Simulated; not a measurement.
Results at the PBE0-D4/def2-TZVP geometry: HOMO–LUMO gap (ωB97M-V/def2-TZVPP) 7.88 eV; LUMO energy (PBE/def2-TZVPP) -3.48 eV; size of the dipole moment (PBE/def2-TZVPP) 0.76 D.

Each molecule was computed in one conformer, which needn't be the lowest.

Task: Which molecule gave them?
A. `C=N[CH](F)[GeH3]`
B. `[CH3][AlH][B](F)[GeH3]`
C. `B1[SiH2]SS1`
D. `[Cl][Al]1[BH][NH]1`

Result: B. The others give `[Cl][Al]1[BH][NH]1`: 9.23, -1.99, 1.19; `C=N[CH](F)[GeH3]`: 11.24, -2.11, 2.59; `B1[SiH2]SS1`: 8.90, -2.95, 0.92.

Wall-clock times of runs on species here: PBE0-D4/def2-TZVP vibrational analysis (2 runs), 66 s to 1.9 min each. They ran on 2 threads of Arm Neoverse V1. Shared hosts; development build.
